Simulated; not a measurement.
**A geometry optimisation of C2HBSn with B3LYP-D3(BJ)/def2-SVP**

The starting geometry of this gas-phase singlet was optimised with GFN2-xTB.

```yaml
atoms:
  - { symbol: C, position_ang: [-2.1584, 0.6732, 1.2470] }
  - { symbol: C, position_ang: [-1.0261, 0.1111, 1.7532] }
  - { symbol: B, position_ang: [-2.3194, -0.7516, 1.6355] }
  - { symbol: Sn, position_ang: [0.8983, -0.2171, 2.4223] }
  - { symbol: H, position_ang: [-2.7593, -1.8005, 1.8264] }
```

Task: Where would you expect an optimisation with B3LYP-D3(BJ)/def2-SVP to take it?

Result: A new bond forms, giving a structure given below by its coordinates. Contacts that close: B3–Sn4 (3.36 → 2.53 Å).

The energy falls by 0.39 eV over 10 steps:

```csv
step,E − E(last) (eV)
1,0.394
2,0.284
3,0.157
4,0.080
5,0.035
6,0.006
7,0.000
8,0.000
9,0.000
10,0.000
```

Final geometry (Å):

| atom | x (Å) | y (Å) | z (Å) |
| --- | --- | --- | --- |
| C | -2.3338 | 0.6496 | 1.2024 |
| C | -1.0809 | 0.5275 | 1.6098 |
| B | -1.9254 | -0.7708 | 1.7577 |
| Sn | 0.5049 | -0.6006 | 2.4234 |
| H | -2.5297 | -1.7906 | 1.8913 |

The end wasn't checked by frequencies. Atoms past krypton carry core potentials, without spin–orbit terms. Run with an electronic-structure code, 22 s on 1 thread of Arm Neoverse V2, with other jobs on the host.
